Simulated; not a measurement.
Species: Mn. Configuration: [Ar] 3d5 4s2.

All-electron calculation, non-relativistic Kohn-Sham, r2SCAN, spin-polarised, spherical densities, point nucleus; open shells are filled with parallel spins first; meta-GGA in the generalised Kohn-Sham scheme. Program: a radial shooting solver on a logarithmic mesh with Libxc functionals.

Energy parts (hartree):
part                       energy
total                 -1150.97600
kinetic                1150.05886
electron-nucleus      -2735.15108
Hartree                 486.15988
exchange-correlation    -52.04366

Orbitals (lengths in bohr, moments of r in powers of bohr; <r^-3> diverges for s and p1/2):
orbital	occ.	eigenvalue (hartree)	<r^-3>
1s down	1	-235.0374	-
1s up	1	-235.0363	-
2s up	1	-27.24632	-
2s down	1	-27.14399	-
2p up	3	-23.28921	403.9
2p down	3	-23.21231	406.0
3s up	1	-3.28221	-
3s down	1	-3.03698	-
3p up	3	-2.13710	49.17
3p down	3	-1.89232	48.01
3d up	5	-0.32973	4.151
4s up	1	-0.20796	-
4s down	1	-0.16576	-
3d down	0	-0.10880	3.520
4p up	0	-0.04700	2.248
4p down	0	-0.04438	1.153

The highest occupied level is 4s down at -4.511 eV. Spin moment in Bohr magnetons: 5. The spin density at the nucleus is 0.730 e/bohr^3 (1s 0.055, 2s -2.242, 3s 1.222, 4s 1.696), a Fermi contact field of 38.3 T. Summed over all electrons, <r^2> = 41.31 bohr^2, which gives a Langevin (diamagnetic) susceptibility term of -32.7 x 10^-6 cm^3/mol. The density falls to 0.001 e/bohr^3 at r = 4.60 bohr. Virial ratio -V/T = 2.00080. The electron density at the nucleus is 1.056e+04 e/bohr^3. For comparison, the ionisation energy in NIST's Atomic Spectra Database is 7.434 eV (measured). In exact Kohn-Sham theory the highest level is minus the ionisation energy, but local and semilocal functionals leave it too shallow, through self-interaction and a potential that decays too fast; potentials with the right tail come closer.

The run behind this took 0.23 s of wall time on one thread (processor not recorded).
